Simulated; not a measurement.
Program: an electronic-structure code. Geometries: PBE0-D4/def2-TZVP. ΔE: electronic, gas phase. CCSD(T)/CBS adds triple-zeta CCSD(T) − MP2 to the extrapolated MP2 energy (def2 sets, frozen cores). This one scheme is used for every species. DFT in def2-TZVPP. Scalar relativity is left out up to krypton. Each species was taken in one conformer, which may not be the lowest.

Reaction (formal exchange of groups at a C–O bond): `O[CH2][Zn][SH]` + CH₄ → `C[CH2][Zn][SH]` + H₂O

```tsv
level	ΔE (kJ/mol)
ωB97X-V	-52.8
MP2/def2-TZVPP	-68.1
```

Task: What does CCSD(T)/CBS give? (Estimate.)

Result: The calculation gave: -63.7 kJ/mol. The listed levels differ from it by 10.9, -4.4 kJ/mol.

Largest T1 diagnostic among the species: 0.014.

In def2-TZVPP, CCSD(T) changes the Hartree–Fock value by −10.0 kJ/mol (the triples alone add −0.2 kJ/mol) and MP2 by −17.3 kJ/mol. The D4 term adds −3.3 kJ/mol with B3LYP and −1.9 kJ/mol with PBE0; it sums over pairs of atoms, weighted by their polarisabilities, and B3LYP, whose exchange is more repulsive, gets the larger term.

B3LYP here is the variant with VWN-RPA as its local correlation; programs differ in this.

Wall times of runs on species here (3 to 10 atoms): CCSD(T)/def2-TZVPP single point (2 runs), 0.3 to 0.55 s each on 2 threads; PBE0-D4/def2-TZVP relaxation (4 runs), 0.8 to 52 s each on 2 to 4 threads. The processor was Arm Neoverse V1 (where recorded). Some hosts were shared, and the program was a development build.
